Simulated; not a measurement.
Reactions of CH$_{5}$FGeOSi, SMILES `F[CH]1[O][GeH]1[SiH3]`.

Computed with an electronic-structure code on PBE0-D4/def2-TZVP structures; ΔE is electronic, products minus reactants. CCSD(T)/CBS adds triple-zeta CCSD(T) − MP2 to the extrapolated MP2 energy (def2 sets, frozen cores). This one scheme is used for every species. Elements past krypton have def2 core potentials. For Ge, Se, Te outer-core shells are correlated without core-valence functions, which leaves a few kJ/mol of doubt a bond. Scalar relativity is left out up to krypton. One conformer a species, not always the lowest.

Question: Order these by ΔE at CCSD(T)/CBS, lowest first. (Estimate.)
A. `F[C@@H]1[O][Ge@H]1[SiH3]` → `F[SiH]1[CH2][GeH2][O]1`
B. `F[C@@H]1[O][Ge@H]1[SiH3]` → `[OH][Ge]1([F])[CH2][SiH2]1`
C. `F[C@@H]1[O][Ge@H]1[SiH3]` + `C[Se]BCl` → `[SiH3][Se]BCl` + `[CH3][Ge@H]1[O][C@@H]1F`
D. `F[C@@H]1[O][Ge@H]1[SiH3]` + `ClC[TeH]` → `[SiH3][Te]CCl` + `F[CH]1[O][GeH2]1`
E. `F[C@@H]1[O][Ge@H]1[SiH3]` + `[CH3][GeH3]` → `[SiH3][GeH3]` + `[CH3][Ge@H]1[O][C@@H]1F`
F. `F[C@@H]1[O][Ge@H]1[SiH3]` + `C=C(O)Cl` → `F[CH]1[O][GeH2]1` + `C=C(Cl)O[SiH3]`
G. `F[C@@H]1[O][Ge@H]1[SiH3]` + CH₄ → `[CH3][Ge@H]1[O][C@@H]1F` + SiH₄
H. `F[C@@H]1[O][Ge@H]1[SiH3]` → `F[CH]1[O][GeH2]1` + `[SiH2]`

Answer: A (-480.3 kJ/mol), B (-187.2 kJ/mol), C (-71.8 kJ/mol), F (-59.2 kJ/mol), D (-31.6 kJ/mol), E (-0.9 kJ/mol), G (+34.3 kJ/mol), H (+264.4 kJ/mol).

Largest T1 diagnostic: 0.016, for `F[C@@H]1[O][Ge@H]1[SiH3]`.

Wall-clock times of runs on species here (3 to 10 atoms): PBE0-D4/def2-TZVP relaxation (16 runs), 0.85 to 76 s each; PBE0-D4/def2-TZVP vibrational analysis (12 runs), 0.9 s to 3.3 min each. They ran on 2 to 4 threads of various Arm Neoverse and Intel Xeon processors (where recorded). Some hosts were shared, so the times are rough. The program was a development build.
